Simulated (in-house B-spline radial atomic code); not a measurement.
RPA and G0W0 for Lv5+, [Rn] 5f14 6d10 7s1, highest spin, as one setting changes: the share of exact exchange in the PBE hybrid start. A dash marks a level of low quasi-particle weight. Computed with a B-spline radial code for spherical atoms: all electrons, scalar-relativistic (spin-free one-electron X2C), finite nucleus, each spin shell either full or empty, empty states to l = 9 with an (l + 1/2)⁻⁴ tail; G0W0 by contour deformation at full frequency.

The configuration is carried over from the isoelectronic series.

Without the two-electron picture change, the correlation of inner shells comes somewhat too large for so heavy an element.

```tsv
share of exact exchange in the PBE hybrid start	mean-field level (eV)	G0W0 level (eV)	RPA correlation (Eh)
0	-68.93	7s up -75.22	-11.147
0.1	-69.49	7s up -75.23	-11.084
0.2	?	?	?
0.3	-70.60	7s up -75.20	-10.963
0.4	-71.16	7s up -75.18	-10.905
0.5	-71.72	7s up -75.15	-10.847
0.6	?	?	?
0.7	-72.83	7s up -75.09	-10.736
0.8	-73.38	7s up -75.06	-10.681
0.9	-73.94	7s up -75.02	-10.628
1	-74.49	7s up -74.99	-10.576
```

What belongs in the row for 0.6?

mean-field level (eV): -72.27; G0W0 level (eV): 7s up -75.12; RPA correlation (Eh): -10.791.

What belongs in the row for 0.2?

mean-field level (eV): -70.05; G0W0 level (eV): 7s up -75.22; RPA correlation (Eh): -11.023.

Cost: 8 timed runs behind this took 12 to 14 s of wall time each (median 13 s), on one thread (processor not recorded).
